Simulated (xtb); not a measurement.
AlI2 (SMILES [I][Al][I]), doublet, geometry from GFN2-xTB (such geometries of metal compounds can be far from the true shape) (the spin is typed, not shown lowest).

Here is a job for xtb.
```
$ xtb mol.xyz --gfn 2 --uhf 1 --etemp 5000 --json

# file mol.xyz
3

Al     0.00000000     0.00000000     0.00000000
I      0.00000000     0.00000000     2.59006668
I     -0.00000000    -0.00000000    -2.59006668
```

Task: What does this run give for the dipole moment, partial charges in atom order?

Result: 
The dipole moment is 0.00 D and the partial charges in atom order is Al1 0.33, I2 -0.16, I3 -0.16. The dipole vanishes only because the geometry given is linear and symmetric. Aluminium dihalide radicals are expected to be bent, and a bent AlI2 has a dipole moment.
